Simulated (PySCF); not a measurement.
Choosing a molecule for a target property.

Species are written as SMILES; each is one conformer at its optimised geometry, gas phase, non-relativistic unless stated; the electronic structure was computed with PySCF and density fitting.

Dipoles, sizes and rotational constants follow the conformer. The torsions of the flexible species, by atom-mapped SMILES:
- `[CH:1]#[C:2][CH:3]/[C:4](=[CH:5]\[CH3:6])[CH2:7][F:8]`: C2–C3–C4–C5 180°, C3–C4–C7–F8 180°
- `[CH:1]#[C:2][CH2:3]/[C:4]([CH:5][F:6])=[CH:7]\[CH3:8]`: C2–C3–C4–C5 -110°, C3–C4–C5–F6 -1°
- `[N:1]#[C:2][C:3]#[C:4][SiH:5][CH2:6][CH2:7][SiH3:8]`: C4–Si5–C6–C7 -80°, Si5–C6–C7–Si8 177°
- `[CH3:1][Si@H:2]([NH:3])[NH2:4]`: H–N3–Si2–C1 59°, H–N4–Si2–C1 81°, H–N4–Si2–C1 -140°

**Question.** Wanted: smallest rotational constant below 1.1 GHz (GFN2-xTB) and isotropic g value below 2.00274 (unrestricted B3LYP/pcH-1, mean-field spin–orbit), at GFN2-xTB geometries. Which candidate meets both?
A. `N#CC#C[SiH]CC[SiH3]` [radical]
B. `C[Si@H]([NH])N` [radical]
C. `C(/[CH]F)(=C\C)CC#C` [radical]
D. `C#C[CH]/C(=C\C)CF` [radical]
E. `C1C=C[C](C=C1F)C` [radical]

**Answer.** D. Computed values:
```csv
species,smallest rotational constant,isotropic g value
N#CC#C[SiH]CC[SiH3] [radical],0.391 GHz,2.00281
C#C[CH]/C(=C\C)CF [radical],0.939 GHz,2.00267
C(/[CH]F)(=C\C)CC#C [radical],1.080 GHz,2.00332
C1C=C[C](C=C1F)C [radical],1.172 GHz,2.00303
C[Si@H]([NH])N [radical],3.657 GHz,2.00536
```

Timing: 5 timed runs behind this (inputs of 11 to 16 atoms) took 26 s to 1.9 min of wall time each (median 69 s), on one thread of various Arm Neoverse processors. The hosts were shared, so the times are rough.
